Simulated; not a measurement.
Correlation energies from several functionals, in hartree. Species: Ac+ [Rn] 7s2; Zn+ [Ar] 3d10 4s1; Xe [Xe]; Fe3+ [Ar] 3d5. Calculated with a radial shooting solver on a logarithmic mesh with Libxc functionals: non-relativistic Kohn-Sham, PBE, spin-polarised, spherical densities, point nucleus. Every spin shell is full or empty, so the densities are truly spherical. Functionals are evaluated on that one density, not self-consistently.

| functional | Ac+ | Zn+ | Xe | Fe3+ |
|---|---|---|---|---|
| PW92 | -9.2524 | -2.6072 | -5.1784 | -2.0229 |
| PZ | -9.2640 | -2.6023 | -5.1791 | -2.0109 |
| Wigner | -4.7472 | -1.5241 | -2.8816 | -1.1359 |
| Chachiyo | -9.1552 | -2.5672 | -5.1111 | -1.9840 |
| PBE | -5.4632 | -1.3756 | -2.9169 | -1.0264 |
| PBEsol | -6.1120 | -1.5761 | -3.2957 | -1.1810 |
| LYP | -4.7853 | -1.3971 | -2.7456 | -1.0527 |
| P86 | -6.1499 | -1.5603 | -3.3082 | -1.1618 |
| PW91 | -5.8601 | -1.4945 | -3.1476 | -1.1228 |
| AM05 | -8.7299 | -2.4022 | -4.8290 | -1.8581 |
| OP (B88) | -4.6903 | -1.3488 | -2.6664 | -1.0195 |
| TPSS | -5.4614 | -1.3778 | -2.9189 | -1.0304 |
| SCAN | -5.5102 | -1.3913 | -2.9061 | -1.0187 |
| r2SCAN | -5.5308 | -1.3992 | -2.9247 | -1.0260 |

Cost: 4 timed runs behind this took 0.13 to 0.27 s of wall time each, on one thread (processor not recorded).
